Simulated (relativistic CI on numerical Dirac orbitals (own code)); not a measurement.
Slater and spin-orbit integrals, Lr LIII

These numbers are calculated, not measured: Dirac-Coulomb-Breit CI, orbitals from a KLI potential per configuration, model QED (radiative potential, 1s self-energy scaled to tabulated hydrogen-like ionisation energies), unscaled Slater integrals (own radial code, finite nucleus).

Slater integrals F^k, G^k are unscaled and averaged over j, outside the closed core [Ar] 3d10 4p6 4d10; ζ comes from projecting the Hamiltonian with its Breit term on Σ l·s of the shell.

- 4s2.4f5: F^2(4f,4f) = 414140, F^4(4f,4f) = 271820, F^6(4f,4f) = 199410, ζ(4f) = 62614 cm⁻¹; <r>(4f) = 0.2573, <r^2>(4f) = 0.07512 (bohr units).
- 4s2.4f4.5s: F^2(4f,4f) = 416510, F^4(4f,4f) = 273470, F^6(4f,4f) = 200650, ζ(4f) = 63453, G^3(4f,5s) = 55139 cm⁻¹; <r>(4f) = 0.256, <r^2>(4f) = 0.07437, <r>(5s) = 0.4538, <r^2>(5s) = 0.2303 (bohr units).
- 4s2.4f4.5p: F^2(4f,4f) = 416710, F^4(4f,4f) = 273610, F^6(4f,4f) = 200760, ζ(4f) = 63542, F^2(4f,5p) = 169410, G^2(4f,5p) = 47496, G^4(4f,5p) = 46386, ζ(5p) = 1.0608e+06 cm⁻¹; <r>(4f) = 0.256, <r^2>(4f) = 0.07431, <r>(5p) = 0.4847, <r^2>(5p) = 0.2641 (bohr units).

Averages of the first 8 configurations, taken without configuration mixing, which lowers the lowest level and can move excited configurations by several eV; other configurations of the list can lie among them:

```
Configuration  Parity  States  Average energy above the lowest level (eV)
      4s2.4f5     odd    2002                                        89.0
   4s2.4f4.5s    even    2002                                       619.3
   4s2.4f4.5p     odd    6006                                       846.4
  4s2.4f3.5s2     odd     364                                      1167.5
       4s.4f6    even    6006                                      1608.0
4s2.4f3.5s.5p    even    4368                                      1390.1
  4s2.4f3.5p2     odd    5460                                      1622.1
   4s2.4f4.6s    even    2002                                      1493.7
```

The calculation behind this needed 2.2 s (wall time) on one thread (processor not recorded).
